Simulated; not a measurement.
Values are calculated unless marked as measured or tabulated.
Correlation energies from several functionals, in hartree. Species: C4+ [He]; Cn [Rn] 5f14 6d10 7s2. Level of theory: non-relativistic Kohn-Sham, PBE, spin-polarised, spherical densities, point nucleus (a radial shooting solver on a logarithmic mesh with Libxc functionals). Every spin shell is full or empty, so the densities are truly spherical. Functionals are evaluated on that one density, not self-consistently.

| functional | C4+ | Cn |
|---|---|---|
| PW92 | -0.17277 | -12.205 |
| VWN5 | -0.17369 | -12.251 |
| Wigner | -0.10707 | -6.0869 |
| PBE | -0.046861 | -7.4206 |
| PBEsol | -0.060242 | -8.2425 |
| LYP | -0.050234 | -6.2578 |
| P86 | -0.058157 | -8.2945 |
| PW91 | -0.056918 | -7.9250 |
| TPSS | -0.047842 | -7.4158 |
| revTPSS | -0.050113 | -7.4677 |
| B95 | -0.063895 | -9.2860 |
| Tao-Mo | -0.032532 | -7.2921 |

Run times: of two timed runs behind this, the shorter took 0.08 s of wall time and the longer 0.35 s, on one thread (processor not recorded).
